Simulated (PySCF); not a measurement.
**`C[Se@@](=O)[C@@H]1C=CC1`, C$_{5}$H$_{8}$OSe**

Geometry:
```
atom   x (Å)   y (Å)   z (Å)
  C1   1.713   0.930  -0.613
 Se2   0.723  -0.345  -1.738
  O3   1.446  -1.745  -1.449
  C4  -0.932  -0.416  -0.610
  C5  -1.285   0.818   0.155
  C6  -1.088   0.246   1.341
  C7  -0.714  -1.091   0.763
  H8   2.729   0.964  -1.001
  H9   1.251   1.909  -0.666
 H10   1.720   0.556   0.409
 H11  -1.704  -0.853  -1.247
 H12  -1.593   1.794  -0.174
 H13  -1.174   0.577   2.360
 H14  -1.402  -1.905   0.985
 H15   0.305  -1.431   0.945
```

Computed, not measured: PySCF 2.14.0, TDDFT LC-wPBE/def2-SVPD circular dichroism and optical rotation, one conformer, gas phase. Geometry: GFN2-xTB.

The molecule is flexible and this is one conformer; a measurement averages over conformers. The calculation is non-relativistic, which matters for the atoms heavier than Zn.

Question: Draw the ECD and absorption spectra from the lowest 16 states, each a Gaussian of half-width 0.2 eV at 1/e height.

Answer: 
| E (eV) | λ (nm) | Δε (L mol⁻¹ cm⁻¹) | ε (L mol⁻¹ cm⁻¹) |
| --- | --- | --- | --- |
| 5.07 | 245 | +0.02 | 2.42 |
| 5.17 | 240 | +0.16 | 23.4 |
| 5.27 | 235 | +0.89 | 142 |
| 5.37 | 231 | +2.94 | 565 |
| 5.47 | 227 | +5.26 | 1630 |
| 5.57 | 223 | +3.21 | 3670 |
| 5.67 | 219 | -5.41 | 6390 |
| 5.77 | 215 | -13.28 | 7810 |
| 5.87 | 211 | -12.60 | 6250 |
| 5.97 | 208 | -6.44 | 3610 |
| 6.07 | 204 | -1.46 | 3360 |
| 6.17 | 201 | +0.85 | 6490 |
| 6.27 | 198 | +1.17 | 9940 |
| 6.37 | 195 | -0.73 | 9520 |
| 6.47 | 192 | -6.49 | 5950 |
| 6.57 | 189 | -19.69 | 3560 |
| 6.67 | 186 | -37.66 | 3650 |
| 6.77 | 183 | -45.00 | 3940 |
| 6.87 | 181 | -34.03 | 2930 |
| 6.97 | 178 | -17.52 | 1640 |
| 7.07 | 175 | -4.61 | 1450 |
| 7.17 | 173 | +10.73 | 2970 |
| 7.27 | 171 | +33.62 | 5970 |
| 7.37 | 168 | +58.58 | 8850 |
| 7.47 | 166 | +74.10 | 9650 |
| 7.57 | 164 | +68.74 | 8160 |
| 7.67 | 162 | +39.29 | 6220 |
| 7.77 | 160 | -1.02 | 5830 |
| 7.87 | 158 | -27.57 | 6660 |
| 7.97 | 156 | -22.63 | 7470 |
| 8.07 | 154 | +2.86 | 8390 |
| 8.17 | 152 | +14.80 | 9210 |

Δε uses R in velocity form, ε uses f in length form. Only the states computed contribute, so the short-wavelength end is incomplete.

Cost: a run of the PySCF calculation behind this (15 atoms in its input) needed 2.1 min of wall time on one thread of Arm Neoverse V1, with a peak memory of 0.99 GiB. The host was shared, so the time is rough.
